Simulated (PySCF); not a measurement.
Isomers of C4H9FGe, mass 149.990 u with the commonest isotopes. Computed with PySCF, PBE0-D3(BJ)/def2-SVP geometry optimisation, gas phase. One conformer each, none proved a minimum here; rigid rotors.

Task: Order these by radius of gyration √(Σ m r²/M), smallest first.
A. `[CH3:1][Ge@H:2]1[CH2:3][C@@H:4]([F:5])[CH2:6]1` with C1–Ge2–C3–C4 92°, Ge2–C3–C4–F5 -89°, C3–C4–C6–Ge2 -25°, C1–Ge2–C6–C4 -92°
B. `[CH2:1]=[CH:2][C@H:3]([GeH3:4])[CH2:5][F:6]` with C1–C2–C3–Ge4 -110°, C2–C3–C5–F6 169°
C. `[CH3:1][C@@H:2]1[GeH2:3][CH2:4][C@@H:5]1[F:6]` with C1–C2–Ge3–C4 -142°, C2–Ge3–C4–C5 20°, Ge3–C4–C5–F6 88°, C1–C2–C5–C4 155°

Result: A (1.521 Å), C (1.565 Å), B (1.791 Å).

Task: Order these by out-of-plane moment Σ m c² = (Ia + Ib − Ic)/2, smallest first.
A. `[F:1][C@H:2]1[CH2:3][CH2:4][GeH2:5][CH2:6]1` with F1–C2–C3–C4 65°, C2–C3–C4–Ge5 35°, C3–C4–Ge5–C6 -10°, C4–Ge5–C6–C2 -16°
B. `[CH2:1]=[CH:2][C@H:3]([GeH3:4])[CH2:5][F:6]` with C1–C2–C3–Ge4 -110°, C2–C3–C5–F6 169°
C. `[CH3:1][C@@H:2]1[GeH2:3][CH2:4][C@@H:5]1[F:6]` with C1–C2–Ge3–C4 -142°, C2–Ge3–C4–C5 20°, Ge3–C4–C5–F6 88°, C1–C2–C5–C4 155°
D. `[CH3:1][Ge@H:2]1[CH2:3][C@@H:4]([F:5])[CH2:6]1` with C1–Ge2–C3–C4 92°, Ge2–C3–C4–F5 -89°, C3–C4–C6–Ge2 -25°, C1–Ge2–C6–C4 -92°

Result: B (15.76 u·Å²), C (35.50 u·Å²), A (41.44 u·Å²), D (48.96 u·Å²).

Task: Order these by rotational constant C, largest first.
A. `[CH2:1]=[CH:2][C@H:3]([GeH3:4])[CH2:5][F:6]` with C1–C2–C3–Ge4 -110°, C2–C3–C5–F6 169°
B. `[F:1][C@H:2]1[CH2:3][CH2:4][GeH2:5][CH2:6]1` with F1–C2–C3–C4 65°, C2–C3–C4–Ge5 35°, C3–C4–Ge5–C6 -10°, C4–Ge5–C6–C2 -16°
C. `[CH3:1][C@@H:2]1[GeH2:3][CH2:4][C@@H:5]1[F:6]` with C1–C2–Ge3–C4 -142°, C2–Ge3–C4–C5 20°, Ge3–C4–C5–F6 88°, C1–C2–C5–C4 155°
D. `[CH3:1][Ge@H:2]1[CH2:3][C@@H:4]([F:5])[CH2:6]1` with C1–Ge2–C3–C4 92°, Ge2–C3–C4–F5 -89°, C3–C4–C6–Ge2 -25°, C1–Ge2–C6–C4 -92°

Result: D (1697 MHz), B (1583 MHz), C (1523 MHz), A (1086 MHz).

```
                          SMILES  point group  Ia (u·Å²)  Ib (u·Å²)  Ic (u·Å²)      κ  μa (D)  μb (D)  μc (D)
     C[C@@H]1[GeH2][CH2][C@@H]1F           C1     156.11     246.79     331.90  -0.39    0.54    0.37    1.52
       F[C@H]1C[CH2][GeH2][CH2]1           C1     129.67     272.45     319.23  -0.77    0.07    0.50    1.57
[CH3][Ge@H]1[CH2][C@@H](F)[CH2]1           Cs     134.19     261.58     297.86  -0.77    0.68    1.03    0.00
              C=C[C@H]([GeH3])CF           C1     219.81     277.23     465.52   0.22    1.53    0.22    0.26
```

Time and hardware: 4 timed runs behind this (PBE0-D3(BJ)/def2-SVP geometry optimisation; inputs of 15 atoms) took 81 s to 2.1 min of wall time each, on one thread of Intel Xeon Platinum 8488C (where recorded). Some hosts were shared, so the times are rough.
